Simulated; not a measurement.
Ionisation ladder of rhenium, from Re43+ to Re53+. Each ion is in the ground configuration listed by NIST, and IE = E(next ion) - E(this ion). Method: Dirac Kohn-Sham, PBE, spin-unpolarised, spherical densities, finite nucleus; open shells fill j = l - 1/2 first; Fermi nuclear charge, rms radius 5.3698 fm; computed with a radial shooting solver on a logarithmic mesh with Libxc functionals.

species      configuration  E (hartree)  IE, Delta-SCF (eV)  -e(HOMO) (eV)   HOMO  <r> HOMO (bohr)  IE, NIST (eV)       kind  error (eV)
Re43+    [Ar] 3d10 4s2 4p2  -15489.3034              2248.0         2218.3  4p1/2            0.384           2240     theory        +8.0
Re44+    [Ar] 3d10 4s2 4p1  -15406.6912              2307.5         2277.7  4p1/2            0.382           2302     theory        +5.5
Re45+        [Ar] 3d10 4s2  -15321.8930              2464.6         2435.1  4s1/2            0.385           2450     theory       +14.6
Re46+        [Ar] 3d10 4s1  -15231.3192              2524.1         2494.3  4s1/2            0.383         2514.5  semi-emp.        +9.6
Re47+            [Ar] 3d10  -15138.5586              4212.0         4147.0  3d5/2            0.175           4214       exp.        -2.0
Re48+             [Ar] 3d9  -14983.7710              4342.8         4277.2  3d5/2            0.174           4335     theory        +7.8
Re49+             [Ar] 3d8  -14824.1744              4475.2         4408.8  3d5/2            0.172           4468     theory        +7.2
Re50+             [Ar] 3d7  -14659.7154              4608.9         4541.8  3d5/2            0.171           4609     theory        -0.1
Re51+             [Ar] 3d6  -14490.3415              4744.1         4676.2  3d5/2            0.170           4745     theory        -0.9
Re52+             [Ar] 3d5  -14316.0005              4880.6         4812.1  3d5/2            0.169           4877     theory        +3.6
Re53+             [Ar] 3d4  -14136.6415              5101.4         5030.7  3d3/2            0.163           5099     theory        +2.4

Reference values: NIST Atomic Spectra Database (exp. = measured, semi-emp. = semi-empirical, theory = theoretical value adopted there). The ionisation energy per charge of the ion left behind rises most, in proportion, at Re47+ ([Ar] 3d10), from 53.705 to 87.750 eV. Spin polarisation and multiplet splitting are left out, so open shells lie too high by an amount that depends on their filling.

Beside tabulated values, note that spin-unpolarised runs miss the spin-polarisation part of the exchange energy of open shells.

Run times: 12 timed runs behind this took 0.05 to 2.3 s of wall time each (median 0.05 s), on one thread (processor not recorded).
